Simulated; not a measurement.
Reactions of C4H8Si, SMILES `C=CC(=C)[SiH3]`.

Gas-phase electronic energies from the program, PBE0-D4/def2-TZVP geometries. CCSD(T)/CBS adds triple-zeta CCSD(T) − MP2 to the extrapolated MP2 energy (def2 sets, frozen cores). This one scheme is used for every species. For Mg outer-core shells are correlated without core-valence functions, which leaves a few kJ/mol of doubt a bond. Each species was taken in one conformer, which may not be the lowest.

```csv
reaction,CCSD/CBS(def2) (kJ/mol)
`C=CC(=C)[SiH3]` + NH₃ → `C=CC(=C)N` + SiH₄,40
`C=CC(=C)[SiH3]` + `CCF` → `CC(F)[SiH3]` + `C=CC=C`,21
`C=CC(=C)[SiH3]` → `C#C[SiH2]CC`,-2
`C=CC(=C)[SiH3]` + `FBN[SiH3]` → `FBN([SiH3])[SiH3]` + `C=CC=C`,-51
`C=CC(=C)[SiH3]` + `OBS` → `C=CSBO` + `C=C[SiH3]`,37
`C=CC(=C)[SiH3]` + `C[O][Mg][OH]` → `C[O][Mg][O][SiH3]` + `C=CC=C`,-133
`C=CC(=C)[SiH3]` → `CCC1=C[SiH2]1`,51
`C=CC(=C)[SiH3]` → `C#CC[SiH2]C`,7
`C=CC(=C)[SiH3]` + `OBN[SiH3]` → `OBN([SiH3])[SiH3]` + `C=CC=C`,-53
`C=CC(=C)[SiH3]` → `C#CCC[SiH3]`,59
```

Question: Give the CCSD(T)/CBS values in the same order. (An estimate is asked.)

Answer: The calculation gave: 41, 22, 2, -50, 37, -128, 52, 11, -52, 63 kJ/mol.

Largest T1 diagnostic: 0.014, for `C=CSBO`.

Wall-clock times of runs on species here (4 to 13 atoms): PBE0-D4/def2-TZVP relaxation (20 runs), 2 to 42 s each; PBE0-D4/def2-TZVP vibrational analysis (14 runs), 7.5 s to 3.2 min each. They ran on 2 to 4 threads of various AMD EPYC, Arm Neoverse and Intel Xeon processors (where recorded). Some hosts were shared with other jobs. The program was a development build.
